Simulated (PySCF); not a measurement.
CH5Ga. Atoms are numbered in the order given.

```xyz
7

Ga     0.0051    -0.2005    -0.3606
H     -1.3208    -0.3423    -1.1932
H      1.3327    -0.8065    -0.9434
C     -0.0140     0.7495     1.3693
H     -0.0720     1.8277     1.1823
H      0.8822     0.5581     1.9614
H     -0.8964     0.4803     1.9554
```

Geometry optimised at TPSSh-D3(BJ)/def2-TZVP.

Level of theory: CAM-B3LYP/def2-TZVPD (PySCF).

Mulliken values depend strongly on the basis, most of all with diffuse functions as here. Atomic charges (e):

```csv
atom,IAO,meta-Löwdin,Mulliken
Ga1,…,0.38,0.47
H2,…,-0.09,-0.17
H3,…,-0.09,-0.16
C4,…,-0.57,-0.91
H5,…,0.13,0.24
H6,…,0.12,0.27
H7,…,0.12,0.26
```

Task: Complete the blanks. (Estimate from the structure and the level; the computed values follow.)

Result: 
- Ga1, IAO: 0.59
- H2, IAO: -0.15
- H3, IAO: -0.15
- C4, IAO: -0.74
- H5, IAO: 0.16
- H6, IAO: 0.15
- H7, IAO: 0.15
